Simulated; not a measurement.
A set of 12 reactions (hydrogenolysis), with CCSD(T)/CBS values in kJ/mol:

```tsv
reaction	ΔE
`CO[SiH](F)CC[SiH2]F` + H₂ → `CC[SiH2]F` + `CO[SiH2]F`	-18.5
`N=C(Cl)Br` + H₂ → `N=CCl` + HBr	-72.4
`N=C(O)[SiH3]` + H₂ → `N=C[SiH3]` + H₂O	-23.2
`O[SiH](O)C#[C][GeH3]` + H₂ → `O[SiH2]C#[C][GeH3]` + H₂O	92.5
`[CH3][AlH][O]BN` + H₂ → `BN` + `[CH3][AlH][OH]`	96.1
`CCCSCC` + H₂ → `CCSCC` + CH₄	-66.5
`C=C[CH2][SnH2][F]` + H₂ → `[CH3][SnH2][F]` + `C=C`	-51.5
`FC1(F)O[CH]1[AlH2]` + H₂ → `FC1(F)CO1` + `[AlH3]`	-14.1
`O[Si](O)(Cl)[SiH2]Cl` + H₂ → `O[SiH](O)[SiH2]Cl` + HCl	101.0
`CCB(O)S` + H₂ → `OBS` + `CC`	-18.8
`C#CBCO` + H₂ → `BC#C` + CH₃OH	-10.2
`C=C[Si](O)(Cl)OC` + H₂ → `CO[SiH](O)Cl` + `C=C`	-6.8
```

Calculated with an electronic-structure code (gas phase, PBE0-D4/def2-TZVP geometries, no zero-point term in ΔE). CBS: MP2 limit from def2 TZ/QZ plus the TZ coupled-cluster correction, frozen cores. This one scheme is used for every species. DFT in def2-TZVPP. B3LYP here is the variant with VWN-RPA as its local correlation; programs differ in this. Elements past krypton have def2 core potentials. For Br, Ge, Sn outer-core shells are correlated without core-valence functions, which leaves a few kJ/mol of doubt a bond. Scalar relativity is left out up to krypton. Each species was taken in one conformer, which may not be the lowest.

Q: Give the mean, mean absolute and largest difference (level minus CCSD(T)/CBS, kJ/mol) for: PBE-D4, r2SCAN-D4, PBE0-D4, B3LYP-D4, ωB97X-V, ωB97M-V, B2PLYP, PBE, PBE0, HF/def2-TZVPP, HF/def2-QZVPP, MP2/def2-QZVPP, HF/CBS(def2), MP2/CBS(def2). (An estimate is asked.)

A: The calculation gave: 
```csv
level,mean,mean absolute,largest
PBE-D4,5.5,6.5,22.0
r2SCAN-D4,6.1,6.5,22.6
PBE0-D4,1.1,3.4,13.6
B3LYP-D4,1.4,3.3,12.7
ωB97X-V,-0.5,2.8,13.2
ωB97M-V,1.2,2.7,11.0
B2PLYP,-4.3,5.8,-11.1
PBE,-1.1,6.8,18.8
PBE0,-4.7,6.5,10.9
HF/def2-TZVPP,-22.3,22.3,-35.6
HF/def2-QZVPP,-22.4,22.4,-36.2
MP2/def2-QZVPP,5.3,5.3,10.5
HF/CBS(def2),-22.5,22.5,-36.3
MP2/CBS(def2),6.0,6.0,11.3
```

The largest T1 diagnostic in the set is 0.014, for `N=C(O)[SiH3]` (customary mark 0.02).

CCSD(T)/CBS is a level of theory with its own doubt, and the functionals carry their triple-zeta basis error, so these figures describe this set and don't rank the functionals.

Wall times of runs on species here (2 to 18 atoms): PBE-D4/def2-TZVPP single point (35 runs), 0.1 to 14 s each on 2 to 4 threads, plus one NVIDIA H100 GPU for 5 of the runs; wB97X-V/def2-TZVPP single point (35 runs), 0.15 to 28 s each on 2 to 4 threads, plus one NVIDIA H100 GPU for 5 of the runs; wB97M-V/def2-TZVPP single point (35 runs), 0.15 to 35 s each on 2 to 4 threads, plus one NVIDIA H100 GPU for 5 of the runs; PBE0-D4/def2-TZVP vibrational analysis (25 runs), 0.15 s to 3.5 min each on 2 to 4 threads, plus one NVIDIA H100 GPU for one of the runs. They ran on various AMD EPYC, Arm Neoverse and Intel Xeon processors (where recorded). Some hosts and some GPUs were shared, and the program was a development build.
